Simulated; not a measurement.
Pb, 82 electrons, occupied as [Hg] 6p2. All-electron calculation, scalar-relativistic Kohn-Sham, XLYP, spin-polarised, spherical densities, finite nucleus; open shells are filled with parallel spins first (spin-orbit coupling, left out, can overturn this in heavy ions); Fermi nuclear charge, rms radius 5.5012 fm. Program: a radial shooting solver on a logarithmic mesh with Libxc functionals.

Normalised radial functions P(r) = r R(r), r in bohr:

| r | 5p down | 6p up |
|---|---|---|
| 0.002146 | 0.0102 | 0.0026 |
| 0.002932 | 0.0169 | 0.0042 |
| 0.004005 | 0.0278 | 0.0070 |
| 0.005471 | 0.0453 | 0.0114 |
| 0.007475 | 0.0725 | 0.0182 |
| 0.01029 | 0.1140 | 0.0286 |
| 0.01406 | 0.1698 | 0.0426 |
| 0.01921 | 0.2371 | 0.0594 |
| 0.02625 | 0.2994 | 0.0750 |
| 0.03586 | 0.3201 | 0.0801 |
| 0.04899 | 0.2444 | 0.0610 |
| 0.06746 | 0.0249 | 0.0058 |
| 0.09216 | -0.2749 | -0.0693 |
| 0.1259 | -0.4509 | -0.1126 |
| 0.172 | -0.2448 | -0.0593 |
| 0.235 | 0.3060 | 0.0794 |
| 0.321 | 0.6596 | 0.1626 |
| 0.4421 | 0.2522 | 0.0469 |
| 0.604 | -0.6393 | -0.1767 |
| 0.8251 | -1.1831 | -0.2525 |
| 1.127 | -1.0012 | -0.0514 |
| 1.54 | -0.4966 | 0.2875 |
| 2.121 | -0.1407 | 0.5450 |
| 2.897 | -0.0224 | 0.5933 |
| 3.958 | -0.0017 | 0.4642 |
| 5.407 | 0.0000 | 0.2656 |
| 7.387 | 0.0000 | 0.1085 |
| 10.09 | 0.0000 | 0.0290 |

5p down: eigenvalue -85.488 eV, 3 radial nodes at r = 0.0693, 0.200, 0.486 bohr, <r> = 0.977 bohr, 90 % of the charge inside 1.41 bohr. 6p up: eigenvalue -3.740 eV, 4 radial nodes at r = 0.0692, 0.199, 0.473, 1.19 bohr, <r> = 3.35 bohr, 90 % of the charge inside 5.13 bohr.

Time and hardware: the calculation behind this took 0.39 s (wall time) on one thread (processor not recorded).
